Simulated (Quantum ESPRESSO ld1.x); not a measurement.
Lr74+, 29 electrons, occupied as [Ar] 3d10 4s1 (the NIST ground configuration). Calculated with ld1.x of Quantum ESPRESSO 7.5: scalar-relativistic Kohn-Sham, LDA (Slater exchange, Perdew-Wang correlation), spin-polarised, spherical densities, point nucleus; open shells are filled with parallel spins first.

Normalised radial functions P(r) = r R(r), r in bohr:

r            3p up   3d up  3d down
0.0009773   0.0327  0.0002   0.0002
0.001232    0.0469  0.0003   0.0003
0.001567    0.0679  0.0006   0.0006
0.001976    0.0969  0.0011   0.0011
0.002492    0.1379  0.0020   0.0020
0.003143    0.1953  0.0037   0.0037
0.003963    0.2749  0.0068   0.0068
0.004998    0.3835  0.0123   0.0123
0.006303    0.5287  0.0223   0.0223
0.007949    0.7168  0.0400   0.0400
0.01002     0.9504  0.0712   0.0712
0.01274     1.2324  0.1273   0.1273
0.01607     1.5185  0.2192   0.2193
0.02027     1.7651  0.3683   0.3684
0.02556     1.8856  0.5995   0.5997
0.03223     1.7642  0.9375   0.9378
0.04065     1.2838  1.3935   1.3940
0.05127     0.3894  1.9439   1.9445
0.06465    -0.8278  2.5053   2.5060
0.08153    -2.0762  2.9271   2.9278
0.1037     -2.9429  3.0249   3.0255
0.1307     -3.0183  2.6781   2.6785
0.1648     -2.3582  1.9649   1.9645
0.2079     -1.3748  1.1393   1.1379
0.2622     -0.5689  0.4909   0.4893
0.3306     -0.1551  0.1452   0.1444
0.417      -0.0252  0.0267   0.0265
0.5259     -0.0021  0.0027   0.0027
0.6632     -0.0001  0.0001   0.0001

3p up: eigenvalue -11019.7 eV, 1 radial node at r = 0.0555 bohr, <r> = 0.128 bohr, 90 % of the charge inside 0.191 bohr. 3d up: eigenvalue -9847.9 eV, 0 radial nodes, <r> = 0.116 bohr, 90 % of the charge inside 0.178 bohr. 3d down: eigenvalue -9845.5 eV, 0 radial nodes, <r> = 0.116 bohr, 90 % of the charge inside 0.178 bohr.

The run behind this took 1.9 s on one thread (processor not recorded).
